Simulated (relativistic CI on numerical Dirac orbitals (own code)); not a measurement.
## Forbidden transitions in No41+

Method of calculation: Dirac-Coulomb-Breit CI, separate exchange-only KLI orbitals for each configuration, QED by a radiative potential, unscaled Slater integrals (own radial code, finite nucleus).

CI space (outside the closed core [Kr]): 4d¹⁰4f¹⁴5s, 4d¹⁰4f¹⁴5p, 4d¹⁰4f¹⁴5d, 4d¹⁰4f¹³5s², 4d¹⁰4f¹⁴5f, 4d¹⁰4f¹²5s5p², 4d¹⁰4f¹⁴5g, 4d¹⁰4f¹³5s5p, 4d¹⁰4f¹³5p², 4d¹⁰4f¹²5s²5p, 4d¹⁰4f¹²5s5d², 4d¹⁰4f¹³5p5d, 4d¹⁰4f¹³5s5d, 4d¹⁰4f¹⁴6s, 4d¹⁰4f¹²5s²5d, 4d⁹4f¹⁴5s². Levels of other configurations are missing.

```csv
λ vac (Å),Lower,Upper,Type,A (s⁻¹),E lower (eV),E upper (eV)
23.572,4d¹⁰4f¹³5s² ²F°7/2 [4],4d¹⁰4f¹²5s²5p ²D°5/2 [200],E2,2.16e+08,278.561,804.548
23.597,4d¹⁰4f¹³5s² ²F°7/2 [4],4d¹⁰4f¹²5s²5p ²F°7/2 [199],E2,2.36e+08,278.561,803.994
23.620,4d¹⁰4f¹³5s² ²F°7/2 [4],4d¹⁰4f¹²5s²5p ²G°9/2 [197],E2,4.38e+06,278.561,803.468
23.705,4d¹⁰4f¹³5s² ²F°7/2 [4],4d¹⁰4f¹²5s²5p ²G°9/2 [196],E2,3.89e+08,278.561,801.586
23.708,4d¹⁰4f¹³5s² ²F°7/2 [4],4d¹⁰4f¹²5s²5p ⁴G°11/2 [195],E2,5.95e+07,278.561,801.521
24.336,4d¹⁰4f¹⁴5s ²S1/2 [1],4d¹⁰4f¹³5s5p ²D3/2 [19],E2,2.40e+08,0.000,509.476
59.169,4d¹⁰4f¹⁴5p ²P°1/2 [2],4d¹⁰4f¹³5s² ²F°5/2 [5],E2,1.19e+04,90.717,300.259
80.231,4d¹⁰4f¹²5s²5p ⁴G°11/2 [52],4d¹⁰4f¹²5s²5p ⁴H°13/2 [198],E2,3.03e+06,648.948,803.482
80.231,4d¹⁰4f¹²5s²5p ⁴G°11/2 [52],4d¹⁰4f¹²5s²5p ⁴H°13/2 [198],M1,5.81e+06,648.948,803.482
80.721,4d¹⁰4f¹²5s²5p ²I°13/2 [53],4d¹⁰4f¹²5s²5p ⁴H°13/2 [198],E2,2.88e+06,649.887,803.482
80.721,4d¹⁰4f¹²5s²5p ²I°13/2 [53],4d¹⁰4f¹²5s²5p ⁴H°13/2 [198],M1,9.21e+06,649.887,803.482
80.785,4d¹⁰4f¹²5s²5p ²F°7/2 [55],4d¹⁰4f¹²5s²5p ²D°5/2 [200],M1,1.43e+07,651.074,804.548
81.078,4d¹⁰4f¹²5s²5p ²F°7/2 [55],4d¹⁰4f¹²5s²5p ²F°7/2 [199],M1,9.88e+06,651.074,803.994
81.228,4d¹⁰4f¹²5s²5p ⁴G°11/2 [52],4d¹⁰4f¹²5s²5p ²G°9/2 [196],M1,1.38e+07,648.948,801.586
81.262,4d¹⁰4f¹²5s²5p ⁴G°11/2 [52],4d¹⁰4f¹²5s²5p ⁴G°11/2 [195],M1,5.65e+06,648.948,801.521
81.357,4d¹⁰4f¹²5s²5p ²F°7/2 [55],4d¹⁰4f¹²5s²5p ²G°9/2 [197],E2,2.49e+06,651.074,803.468
81.357,4d¹⁰4f¹²5s²5p ²F°7/2 [55],4d¹⁰4f¹²5s²5p ²G°9/2 [197],M1,5.66e+06,651.074,803.468
81.704,4d¹⁰4f¹²5s²5p ²G°9/2 [56],4d¹⁰4f¹²5s²5p ²G°9/2 [197],E2,2.77e+06,651.721,803.468
81.704,4d¹⁰4f¹²5s²5p ²G°9/2 [56],4d¹⁰4f¹²5s²5p ²G°9/2 [197],M1,8.17e+06,651.721,803.468
82.159,4d¹⁰4f¹²5s²5p ⁴G°11/2 [52],4d¹⁰4f¹²5s²5p ⁴I°15/2 [194],E2,4.05e+06,648.948,799.857
82.673,4d¹⁰4f¹²5s²5p ²I°13/2 [53],4d¹⁰4f¹²5s²5p ⁴I°15/2 [194],E2,1.33e+06,649.887,799.857
82.673,4d¹⁰4f¹²5s²5p ²I°13/2 [53],4d¹⁰4f¹²5s²5p ⁴I°15/2 [194],M1,1.46e+07,649.887,799.857
82.766,4d¹⁰4f¹²5s²5p ²G°9/2 [56],4d¹⁰4f¹²5s²5p ⁴G°11/2 [195],M1,6.83e+06,651.721,801.521
83.288,4d¹⁰4f¹³5s5p ⁴D7/2 [6],4d¹⁰4f¹³5s5p ⁴G11/2 [18],E2,2.73e+06,358.838,507.701
84.275,4d¹⁰4f¹³5s5p ⁴G5/2 [11],4d¹⁰4f¹³5s5p ⁴D1/2 [26],E2,3.09e+06,380.780,527.899
86.282,4d¹⁰4f¹³5s5p ²D5/2 [9],4d¹⁰4f¹³5s5p ²D3/2 [19],M1,1.36e+07,365.779,509.476
87.076,4d¹⁰4f¹³5s5p ²G7/2 [7],4d¹⁰4f¹³5s5p ⁴G11/2 [18],E2,1.09e+06,365.315,507.701
87.112,4d¹⁰4f¹³5s5p ²G9/2 [8],4d¹⁰4f¹³5s5p ⁴G11/2 [18],E2,1.32e+06,365.374,507.701
87.112,4d¹⁰4f¹³5s5p ²G9/2 [8],4d¹⁰4f¹³5s5p ⁴G11/2 [18],M1,1.35e+07,365.374,507.701
88.353,4d¹⁰4f¹³5s5p ²D5/2 [13],4d¹⁰4f¹³5s5p ⁴D1/2 [26],E2,1.73e+06,387.571,527.899
88.795,4d¹⁰4f¹³5s5p ⁴F3/2 [14],4d¹⁰4f¹³5s5p ⁴D1/2 [26],M1,1.32e+07,388.269,527.899
311.11,4d¹⁰4f¹⁴5p ²P°3/2 [3],4d¹⁰4f¹³5s² ²F°7/2 [4],E2,9.39e-01,238.709,278.561
571.42,4d¹⁰4f¹³5s² ²F°7/2 [4],4d¹⁰4f¹³5s² ²F°5/2 [5],M1,8.20e+04,278.561,300.259
```

Terms are leading LS components. Brackets give the number of a level in order of energy, since labels repeat. The list gives strong lines, with weight on those to low levels, among the lowest 200 of 1620 levels, so that lines to higher ones, which can be the strongest, are missing. Levels whose partners in the same complex of configurations lie outside the list can be far off, and so can their lines. Rates are taken at the computed energies, electric ones in the length gauge.

At this charge energies of transitions that change n are usually good to better than 1 %, and those within a shell (Δn = 0) to a few per cent.

LS names give the leading component of a level, which can be under half, so a name can repeat, a term be missing and a line seem to break the LS rules.

Time and hardware: the calculation behind this needed 1.2 s on one thread (processor not recorded).
